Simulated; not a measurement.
Values are calculated unless marked as measured or tabulated.
The mendelevium ion Md73+, 28 electrons, occupied as [Ar] 3d10. Code: a radial shooting solver on a logarithmic mesh with Libxc functionals. Model: scalar-relativistic Kohn-Sham, r2SCAN, spin-polarised, spherical densities, finite nucleus; meta-GGA in the generalised Kohn-Sham scheme; Fermi nuclear charge, rms radius 5.89 fm (estimated from 0.836 A^(1/3) + 0.57 fm).

Radial electron density D(r) = 4 pi r^2 rho(r):

```
   r/bohr * D(r) (the largest magnitude, 197, reaches the edge; | marks zero)
 0.001054 |          *
  0.00117 |           *
 0.001308 |             *
 0.001452 |              *
 0.001624 |                *
 0.001802 |                  *
 0.002015 |                    *
 0.002236 |                       *
 0.002481 |                         *
 0.002775 |                           *
 0.003079 |                              *
 0.003444 |                                *
 0.003821 |                                  *
 0.004274 |                                    *
 0.004743 |                                      *
 0.005263 |                                       *
 0.005886 |                                        *
 0.006531 |                                         *
 0.007306 |                                         *
 0.008106 |                                        *
 0.009067 |                                        *
  0.01006 |                                      *
  0.01116 |                                     *
  0.01249 |                                    *
  0.01385 |                                   *
   0.0155 |                                   *
   0.0172 |                                   *
  0.01923 |                                     *
  0.02134 |                                        *
  0.02368 |                                           *
  0.02649 |                                               *
  0.02939 |                                                  *
  0.03287 |                                                     *
  0.03648 |                                                      *
   0.0408 |                                                     *
  0.04527 |                                                   *
  0.05023 |                                               *
  0.05618 |                                           *
  0.06234 |                                        *
  0.06973 |                                       *
  0.07737 |                                        *
  0.08654 |                                           *
  0.09603 |                                             *
   0.1066 |                                              *
   0.1192 |                                             *
   0.1322 |                                        *
   0.1479 |                                *
   0.1641 |                        *
   0.1836 |               *
   0.2037 |         *
    0.226 |    *
   0.2528 | *
   0.2805 |*
   0.3138 *
   0.3482 *
   0.3894 *
   0.4321 *
```

D(r) has 3 maxima, at r = 0.00696, 0.0371, 0.107 bohr, and minima at 0.0151, 0.0697 bohr, inside which lie 1.83, 10.92 electrons.

Time and hardware: the run behind this took 0.18 s on one thread (processor not recorded).
